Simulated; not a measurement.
Born–Oppenheimer molecular dynamics of GaH₆O₂P (10 atoms, charge 0, multiplicity 1). It starts from a rough guess of a transition structure, not a stationary point.

The calculation used an electronic-structure code, UKS PBE/def2-SVP.

| Item | Value |
| --- | --- |
| ensemble | NVE (velocity Verlet) |
| time step | 0.5 fs |
| steps asked | 150 |
| starting velocities drawn for | 1000 K |
| seed | 950058 |

First frame:

```xyz
10
Properties=species:S:1:pos:R:3
Ga -0.489 0.568 -0.091
H 1.450 0.642 0.474
O -0.406 1.011 -1.785
O -1.663 1.434 0.885
H 1.774 -0.240 0.739
P 0.726 -1.723 0.548
H -0.914 1.722 -2.173
H -1.934 1.307 1.790
H 0.239 -3.034 0.368
H 1.217 -1.687 -0.755
```

(1) What does the run give?

(2) What happens to the structure?

(3) How do temperature and energy run in time?

Results:

(1) All steps were run.

```
steps done                                               : 150
time covered                                             : 75 fs
mean temperature over the second half                    : 1633 K
spread of the potential energy over the second half      : 12.5 meV per atom
mean potential energy of the second half above the start : -65.4 meV per atom
```

The conserved energy stayed within 0.84 meV per atom of its start (net change 0.006 meV per atom), so the integration is sound. The kinetic energy rose, since the run started high on the potential surface and went downhill. It ends in pieces (GaH4O2P + H2), so much of that is their flight and rotation, not heat. A run of 0.075 ps of so small a system gives no equilibrium averages. The orbitals were unrestricted but ended closed-shell.

(2) The planned step would form Ga1–P6, H2–H5 and break Ga1–H2, H5–P6. These pairs go: Ga1–P6 2.67 → 2.47 Å, H2–H5 0.98 → 0.71 Å, Ga1–H2 2.02 → 7.20 Å, H5–P6 1.83 → 7.96 Å. In the last frame they stand as after the step (other bonds may differ from the relaxed reactants and products). It ends as GaH4O2P + H2. Pairs count as bonded within 1.25 times the sum of covalent radii (0.12 Å more for H–H). This is one draw of velocities; another would differ in detail.

(3) 
```tsv
time (fs)	T (K)	potential energy less start (eV)	conserved less start (meV/atom)
0	1000	0.000	0.00
2.5	1065	-0.065	0.19
5	1306	-0.317	-0.06
7.5	1290	-0.294	0.56
10	1597	-0.616	0.14
12.5	1674	-0.690	0.77
15	2170	-1.212	-0.17
17.5	2165	-1.203	0.20
20	2090	-1.124	0.27
22.5	2105	-1.145	-0.24
25	1678	-0.694	0.67
27.5	1864	-0.898	-0.40
30	1666	-0.691	-0.17
32.5	1426	-0.437	0.29
35	1547	-0.566	-0.06
37.5	1745	-0.773	-0.27
40	1526	-0.539	0.51
42.5	1681	-0.707	-0.19
45	1750	-0.776	-0.06
47.5	1632	-0.649	0.45
50	1744	-0.770	-0.14
52.5	1515	-0.525	0.80
55	1556	-0.574	0.17
57.5	1446	-0.457	0.37
60	1594	-0.609	0.50
62.5	1725	-0.751	-0.16
65	1531	-0.545	0.49
67.5	1763	-0.788	0.09
70	1627	-0.648	0.11
72.5	1568	-0.585	0.25
75	1647	-0.669	0.01
```

The run took 12 min on 2 threads of Arm Neoverse N1, with other jobs on the host, peak memory 0.19 GiB.
